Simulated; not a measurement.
Values are calculated unless marked as measured or tabulated.
Fr10+, 77 electrons, occupied as [Kr] 4d10 4f14 5s2 5p(1/2: 2, 3/2: 3) 5d10 (not the ground configuration). Level of theory: Dirac Kohn-Sham, relativistic LDA (MacDonald-Vosko exchange, VWN5 correlation), spin-unpolarised, spherical densities, finite nucleus; Fermi nuclear charge, rms radius 5.6951 fm (a radial shooting solver on a logarithmic mesh with Libxc functionals).

Normalised radial functions P(r) = r R(r) (large component), r in bohr:

r           4f7/2    5s1/2    5p3/2
0.0006627  0.0000   0.0907   0.0011
0.0008699  0.0000   0.1096   0.0018
0.001142   0.0000   0.1315   0.0030
0.001511   0.0000   0.1571   0.0050
0.001983   0.0000   0.1841   0.0082
0.002603   0.0000   0.2119   0.0134
0.003417   0.0000   0.2380   0.0216
0.004485   0.0000   0.2580   0.0346
0.005886   0.0000   0.2655   0.0544
0.007788   0.0001   0.2509   0.0849
0.01022    0.0002   0.2042   0.1272
0.01342    0.0007   0.1159   0.1835
0.01761    0.0018  -0.0166   0.2516
0.02312    0.0048  -0.1798   0.3206
0.03035    0.0121  -0.3328   0.3661
0.03983    0.0296  -0.4038   0.3485
0.0527     0.0703  -0.3043   0.2177
0.06917    0.1531  -0.0080  -0.0336
0.0908     0.3081   0.3757  -0.3373
0.1192     0.5639   0.5731  -0.5120
0.1564     0.9205   0.3118  -0.3487
0.2053     1.3116  -0.3375   0.1648
0.2717     1.5995  -0.8121   0.6769
0.3566     1.6148  -0.4786   0.6222
0.4681     1.3343   0.5043  -0.0986
0.6144     0.8785   1.3038  -0.9619
0.8064     0.4423   1.3152  -1.3011
1.059      0.1610   0.7738  -0.9945
1.401      0.0373   0.2623  -0.4585
1.838      0.0053   0.0504  -0.1269
2.413      0.0004   0.0046  -0.0184
3.167      0.0000   0.0002  -0.0012

4f7/2: eigenvalue -386.31 eV, 0 radial nodes, <r> = 0.399 bohr, 90 % of the charge inside 0.623 bohr. 5s1/2: eigenvalue -361.47 eV, 4 radial nodes at r = 0.0171, 0.0696, 0.180, 0.411 bohr, <r> = 0.745 bohr, 90 % of the charge inside 1.05 bohr. 5p3/2: eigenvalue -273.33 eV, 3 radial nodes at r = 0.0671, 0.190, 0.454 bohr, <r> = 0.856 bohr, 90 % of the charge inside 1.22 bohr.

The calculation behind this took 0.2 s of wall time on one thread (processor not recorded).
